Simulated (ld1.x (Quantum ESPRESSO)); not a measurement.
Scattering properties, PAW potential for dysprosium

```json
{
  "Element": "dysprosium (Dy)",
  "Generator": "ld1.x (Quantum ESPRESSO) 7.5",
  "Type": "PAW",
  "Functional": "PBE",
  "Relativity": "fully relativistic",
  "Frozen core": "[Kr] 4d10",
  "Valence charge": "20",
  "Reference configuration": "4f10 5s2 5p6 5d0 6s1 6p0 (charge +1)",
  "Partial waves": "5s (bound): rcut 1.65, rcutus 2.15 bohr; 6s (bound): rcut 1.65, rcutus 2.15 bohr; 5p (bound): rcut 2.00, rcutus 2.30 bohr; 6p (bound, empty): rcut 2.00, rcutus 2.30 bohr; 5d (bound, empty): rcut 1.95, rcutus 2.20 bohr; 5d channel at 3.95 Ry: rcut 1.95, rcutus 2.20 bohr; 4f (bound): rcut 1.25, rcutus 1.40 bohr; 4f channel at -0.3 Ry: rcut 1.25, rcutus 1.40 bohr",
  "Local potential": "all-electron potential smoothed inside 1.80 bohr (lloc = -1)",
  "Core correction": "Bessel-smoothed model core, default radius (core density twice the valence density)",
  "Augmentation charge": "BESSEL, radius 1.30 bohr"
}
```

Open shells are filled in proportion to 2j + 1 (rel_dist='average').

The phase is arctan(r·u′/u) with u = r·R(r), unwrapped; energies in Ry, scanned from -6 to 5 Ry. A pole is an energy at which the radial function vanishes at the test radius. The pseudo phase is shifted by a multiple of π to meet the all-electron one at the reference energy, and phase errors are pseudo minus all-electron; the curves can meet again beyond the range given. Levels narrower than the energy grid can be missing from the lists of poles.

```json
{"channel": "s", "radius (bohr)": "2.50", "reference energy (Ry)": "-0.65", "poles, all-electron": "-3.90, 4.19", "poles, pseudo": "-3.90, 4.23", "unbroken range about the reference energy with phases within 0.05 rad": "the whole range", "phase error 1 Ry above the reference energy (rad)": "+0.001"}
{"channel": "p1/2", "radius (bohr)": "2.50", "reference energy (Ry)": "-0.42", "poles, all-electron": "-2.25", "poles, pseudo": "-2.25", "unbroken range about the reference energy with phases within 0.05 rad": "the whole range", "phase error 1 Ry above the reference energy (rad)": "-0.002"}
{"channel": "p3/2", "radius (bohr)": "2.50", "reference energy (Ry)": "-0.39", "poles, all-electron": "-1.79", "poles, pseudo": "-1.79", "unbroken range about the reference energy with phases within 0.05 rad": "the whole range", "phase error 1 Ry above the reference energy (rad)": "+0.001"}
{"channel": "d3/2", "radius (bohr)": "2.50", "reference energy (Ry)": "-0.52", "poles, all-electron": "0.87", "poles, pseudo": "0.87", "unbroken range about the reference energy with phases within 0.05 rad": "the whole range", "phase error 1 Ry above the reference energy (rad)": "+0.001"}
{"channel": "d5/2", "radius (bohr)": "2.50", "reference energy (Ry)": "-0.50", "poles, all-electron": "0.95", "poles, pseudo": "0.96", "unbroken range about the reference energy with phases within 0.05 rad": "the whole range", "phase error 1 Ry above the reference energy (rad)": "+0.001"}
{"channel": "f5/2", "radius (bohr)": "2.50", "reference energy (Ry)": "-0.74", "poles, all-electron": "-0.67, 4.46", "poles, pseudo": "-0.67, 4.48", "unbroken range about the reference energy with phases within 0.05 rad": "the whole range", "phase error 1 Ry above the reference energy (rad)": "-0.000"}
{"channel": "f7/2", "radius (bohr)": "2.50", "reference energy (Ry)": "-0.67", "poles, all-electron": "-0.60, 4.49", "poles, pseudo": "-0.60, 4.52", "unbroken range about the reference energy with phases within 0.05 rad": "the whole range", "phase error 1 Ry above the reference energy (rad)": "+0.000"}
```

The ghost test of this file was not conclusive.

Phases in the p3/2 channel:

| E (Ry) | all-electron | pseudo |
| --- | --- | --- |
| -6.00 | 1.378 | 1.378 |
| -5.74 | 1.371 | 1.372 |
| -5.48 | 1.364 | 1.364 |
| -5.22 | 1.355 | 1.356 |
| -4.96 | 1.345 | 1.346 |
| -4.70 | 1.334 | 1.334 |
| -4.44 | 1.320 | 1.320 |
| -4.18 | 1.302 | 1.302 |
| -3.92 | 1.279 | 1.280 |
| -3.66 | 1.248 | 1.249 |
| -3.40 | 1.202 | 1.202 |
| -3.14 | 1.124 | 1.124 |
| -2.88 | 0.958 | 0.959 |
| -2.62 | 0.418 | 0.418 |
| -2.36 | -0.903 | -0.903 |
| -2.10 | -1.392 | -1.392 |
| -1.84 | -1.551 | -1.551 |
| -1.58 | -1.631 | -1.631 |
| -1.32 | -1.684 | -1.684 |
| -1.06 | -1.724 | -1.724 |
| -0.80 | -1.760 | -1.760 |
| -0.54 | -1.794 | -1.794 |
| -0.28 | -1.831 | -1.831 |
| -0.02 | -1.872 | -1.872 |
| 0.24 | -1.920 | -1.920 |
| 0.50 | -1.982 | -1.981 |
| 0.76 | -2.064 | -2.063 |
| 1.02 | -2.182 | -2.180 |
| 1.28 | -2.362 | -2.357 |
| 1.54 | -2.650 | -2.638 |
| 1.80 | -3.081 | -3.059 |
| 2.06 | -3.559 | -3.532 |
| 2.32 | -3.920 | -3.896 |
| 2.58 | -4.147 | -4.128 |
| 2.84 | -4.291 | -4.275 |
| 3.10 | -4.387 | -4.374 |
| 3.36 | -4.455 | -4.443 |
| 3.62 | -4.506 | -4.495 |
| 3.88 | -4.545 | -4.534 |
| 4.14 | -4.577 | -4.566 |
| 4.40 | -4.603 | -4.593 |
| 4.66 | -4.625 | -4.614 |
| 4.92 | -4.644 | -4.633 |

The calculation behind this needed 3.9 s on one thread (processor not recorded).
